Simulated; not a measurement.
Computed with an electronic-structure code on PBE0-D4/def2-TZVP structures; ΔE is electronic, products minus reactants. CBS: MP2 limit from def2 TZ/QZ plus the TZ coupled-cluster correction, frozen cores. This one scheme is used for every species. Functionals use def2-TZVPP. One conformer a species, not always the lowest.

Reaction (formal hydrolysis of a C–C bond): `B[SiH](C)CC` + H₂O → `B[SiH](C)CO` + CH₄

(1) Is it downhill or uphill in electronic energy at CCSD(T)/CBS, and by how much? (Best estimate.)

(2) What do these levels give: PBE-D4, r2SCAN-D4, ωB97X-V, B2PLYP, PBE, r2SCAN, HF/def2-TZVPP, MP2/def2-TZVPP, SCS-MP2/def2-TZVPP, CCSD/def2-TZVPP, MP2/def2-QZVPP, SCS-MP2/def2-QZVPP? (An estimate is asked.)

Largest T1 diagnostic among the species: 0.011.

Results:

(1) The program gave: Uphill: ΔE = +58.8 kJ/mol.

(2) Computed: PBE-D4 46.8, r2SCAN-D4 47.5, ωB97X-V 48.3, B2PLYP 48.4, PBE 44.5, r2SCAN 46.7, HF/def2-TZVPP 46.6, MP2/def2-TZVPP 61.3, SCS-MP2/def2-TZVPP 55.7, CCSD/def2-TZVPP 55.2, MP2/def2-QZVPP 63.8, SCS-MP2/def2-QZVPP 58.2 kJ/mol.

The D4 term adds +3.5 kJ/mol with B3LYP and +2.1 kJ/mol with PBE0; it sums over pairs of atoms, weighted by their polarisabilities, and B3LYP, whose exchange is more repulsive, gets the larger term. In def2-TZVPP, CCSD(T) changes the Hartree–Fock value by +8.4 kJ/mol (the triples alone add −0.2 kJ/mol) and MP2 changes it by +14.7 kJ/mol.

B3LYP here is the variant with VWN-RPA as its local correlation; programs differ in this.

Wall times of runs on species here (3 to 16 atoms): PBE-D4/def2-TZVPP single point (4 runs), 0.25 to 2.4 s each; r2SCAN-D4/def2-TZVPP single point (4 runs), 0.45 to 3.8 s each; wB97X-V/def2-TZVPP single point (4 runs), 0.5 to 6.5 s each; CCSD(T)/def2-TZVPP single point (4 runs), 0.3 s to 9.3 min each. They ran on 2 to 4 threads of AMD EPYC 9B14 or AMD EPYC 9R14 (where recorded). Some hosts were shared, so the times are rough. The program was a development build.
